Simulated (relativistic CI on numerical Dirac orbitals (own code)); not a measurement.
## Charge states of astatine

These numbers are calculated, not measured: Dirac-Coulomb-Breit CI, separate exchange-only KLI orbitals for each configuration, model QED (radiative potential, 1s self-energy scaled to tabulated hydrogen-like ionisation energies), valence Slater integrals scaled by 0.9 (own radial code, finite nucleus).

Each species is treated in one configuration, given outside its closed core. Radial values are for the open shell of highest l, unscaled and averaged over j; ζ includes the Breit term. Labels give the leading LS character, summed over repeated terms.

```tsv
Ion	Configuration	Its lowest level	LS weight (%)	ζ (cm⁻¹)	Next level	E (cm⁻¹)	⟨r⟩ (bohr)	⟨r²⟩ (bohr²)
At72+	3s²3p	²P°1/2	100	3.837e+06	²P°3/2	5.7586e+06	0.1514	0.02667
At73+	3s²	¹S0	100					
At74+	3s	²S1/2	100				0.1517	0.02641
At75+	2s²2p⁶	¹S0	100					
At76+	2s²2p⁵	²P°3/2	100	1.432e+07	²P°1/2	2.149e+07	0.05673	0.003955
At77+	2s²2p⁴	³P2	67	1.45e+07	¹S0	573510	0.05641	0.00391
At78+	2s²2p³	J = 3/2 (mixed)	49	1.467e+07	⁴S°3/2	2.1635e+07	0.0561	0.003866
At79+	2s²2p²	³P0	68	1.485e+07	³P1	2.1914e+07	0.0558	0.003822
At80+	2s²2p	²P°1/2	100	1.504e+07	²P°3/2	2.2563e+07	0.05551	0.003781
At81+	2s²	¹S0	100					
At82+	2s	²S1/2	100				0.06091	0.004442
At83+	1s²	¹S0	100
```

Timing: 12 timed runs behind this needed 0.05 to 0.07 s of wall time each (median 0.06 s), on one thread (processor not recorded).
